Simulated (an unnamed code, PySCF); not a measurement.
Compounds of Si with 4 ligands, in which CH3 is traded for Cl. Quantity: C-Si bond dissociation enthalpy, 298 K, in kcal/mol. Each molecule is optimised on its own at B3LYP-D3(BJ)/def2-TZVP (unnamed code). Frequencies are from the unnamed code or PySCF. Valence correlation only, unless marked. Open shells are spin-unrestricted. Spin-orbit coupling is left out. Non-relativistic. CBS(X,Y): correlation extrapolated as X^-3; Hartree-Fock from the larger set. The bracket is a focal-point correction in the basis named. Rows marked 298 K are enthalpies with B3LYP-D3(BJ) harmonic zero-point and thermal terms. The first level has limits of its own.

```tsv
n(Cl)	species (SMILES)	RI-MP2/CBS(cc-pV(T+d)Z,cc-pV(Q+d)Z)+[CCSD(T)-MP2]/cc-pV(T+d)Z (unnamed code)	PBE/def2-TZVPD (unnamed code)	wB97X-V/def2-TZVPD (unnamed code)
0	C[Si](C)(C)C, to [CH3] (CH3) + C[Si](C)C	93.2	86.7	93.6
1	C[Si](C)(C)Cl, to [CH3] (CH3) + C[Si](C)Cl	94.0	87.0	94.3
2	C[Si](C)(Cl)Cl, to [CH3] (CH3) + C[Si](Cl)Cl	?	?	?
3	C[Si](Cl)(Cl)Cl, to [CH3] (CH3) + Cl[Si](Cl)Cl	95.5	87.2	95.7
```

Fit a straight line through the known rows at each level by least squares, predict the withheld row (n(Cl) = 2), and compare with the run.


- The known rows have mean n(Cl) = 1.33333 and Σ(n(Cl) - mean)² = 4.6667.
- RI-MP2/CBS(cc-pV(T+d)Z,cc-pV(Q+d)Z)+[CCSD(T)-MP2]/cc-pV(T+d)Z: mean 94.233, Σ(n(Cl) - mean)(y - mean) = 3.567, slope 0.764 kcal/mol a step; the line gives 94.233 + (0.764)×(2 - 1.33333) = 94.7; the run gives 94.6, -0.1 from the line, whose largest residual on the known rows is 0.0.
- PBE/def2-TZVPD: mean 86.967, Σ(n(Cl) - mean)(y - mean) = 0.733, slope 0.157 kcal/mol a step; the line gives 86.967 + (0.157)×(2 - 1.33333) = 87.1; the run gives 87.0, -0.1 from the line, whose largest residual on the known rows is 0.1.
- wB97X-V/def2-TZVPD: mean 94.533, Σ(n(Cl) - mean)(y - mean) = 3.267, slope 0.700 kcal/mol a step; the line gives 94.533 + (0.700)×(2 - 1.33333) = 95.0; the run gives 94.8, -0.2 from the line, whose largest residual on the known rows is 0.0.
- PBE minus the first level along the series: -6.5, -7.0, -7.6, -8.3 kcal/mol.
